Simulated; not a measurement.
A geometry relaxed with B3LYP-D3(BJ)/def2-SVP, charge 0, multiplicity 1:

```xyz
11

C     -1.3595     0.2807     0.3634
C     -0.2415    -0.6598    -0.1066
Si     1.4493     0.1739    -0.2733
H     -1.1344     0.7136     1.3521
H     -2.3250    -0.2445     0.4467
H     -1.5016     1.1208    -0.3361
H     -0.4978    -1.1047    -1.0845
H     -0.1333    -1.5090     0.5912
H      2.4803    -0.8038    -0.7334
H      1.8820     0.7388     1.0409
H      1.3815     1.2940    -1.2604
```

### Question
Write the SMILES and the bond lengths and angles.

### Answer
`CC[SiH3]`
Bonded distances (Å): C1–C2 1.535, C1–H4 1.102, C1–H5 1.102, C1–H6 1.102, C2–Si3 1.892, C2–H7 1.104, C2–H8 1.104, Si3–H9 1.494, Si3–H10 1.494, Si3–H11 1.494. Bond angles (°): C2–C1–H4 111.5, C2–C1–H5 111.7, C2–C1–H6 111.5, H4–C1–H5 107.3, H4–C1–H6 107.2, H5–C1–H6 107.3, C1–C2–Si3 114.1, C1–C2–H7 110.4, C1–C2–H8 110.4, Si3–C2–H7 107.9, Si3–C2–H8 107.9, H7–C2–H8 105.8, C2–Si3–H9 110.8, C2–Si3–H10 110.4, C2–Si3–H11 110.4, H9–Si3–H10 108.6, H9–Si3–H11 108.6, H10–Si3–H11 108.1.
